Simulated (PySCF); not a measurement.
**Computed properties of 1-chloro-4,4,4-trifluorobuta-1,2-diene (C4H2ClF3), SMILES FC(F)(F)C=C=CCl**

C₄H₂ClF₃, SMILES FC(F)(F)C=C=CCl. Geometry: PBE0-D3(BJ)/def2-SVP. Other conformers were not sampled. All values are computed for the isolated molecule unless a solvent is named; none is compared with measurement here.

**Structure.** All 24 harmonic modes at PBE0-D3(BJ)/def2-SVP (PySCF) are real, so it is a minimum. With heavy atoms numbered as in [F:1][C:2]([F:3])([F:4])[CH:5]=[C:6]=[CH:7][Cl:8], the shortest bond between them is C6–C7 at 1.306 Å and the longest C7–Cl8 at 1.726 Å.

**Vibrations.** The strongest infrared lines (harmonic, unscaled, degenerate partners summed) lie at 1232 cm⁻¹ (310 km/mol, C 77 %, F 23 %), 1331 cm⁻¹ (212 km/mol, C 79 %, F 14 %), 1190 cm⁻¹ (211 km/mol, H 49 %, C 38 %, F 12 %). The softest mode is at 40 cm⁻¹ and the zero-point energy is 33.6 kcal/mol.

**Electronic structure.** ωB97X/def2-TZVP (PySCF) places the frontier levels at -10.28 and 0.78 eV, a gap of 11.06 eV, and gives a dipole moment of 2.01 D. PBE/def2-TZVP (PySCF) at the same geometry gives -6.69 and -2.41 eV, so its gap is 6.78 eV narrower. An orbital gap is neither the optical nor the fundamental gap.

**Excitations.** TDA-M06-2X/def2-SVPD (PySCF) has S1 at 4.80 eV (258 nm, f = 0.000, dark); the most intense of the 10 singlets computed lies at 7.99 eV (f = 1.34). T1 (TDA) is at 4.51 eV, 0.29 eV under S1. TDA-PBE/def2-SVPD (PySCF) puts S1 at 4.43 eV. No vertical singlet excitation falls in the visible range (under 3.1 eV).

**NMR.** GIAO shifts at B3LYP/pcSseg-1 (PySCF) (non-relativistic, atoms alike by connectivity averaged): ¹³C from 102.1 to 224.7 ppm against TMS; ¹H from 6.1 to 6.8 ppm against TMS; ¹⁹F at -87.8 ppm against CFCl3. Without spin–orbit terms, shifts of atoms bonded to Cl or Br come out too high.

**Solvation.** SMD-ωB97X/6-31G* (PySCF) gives 0.6 kcal/mol in water, -3.9 kcal/mol in acetonitrile, -3.4 kcal/mol in tetrahydrofuran (1 M in both phases, gas-phase geometry); of these solvents acetonitrile holds the molecule best.
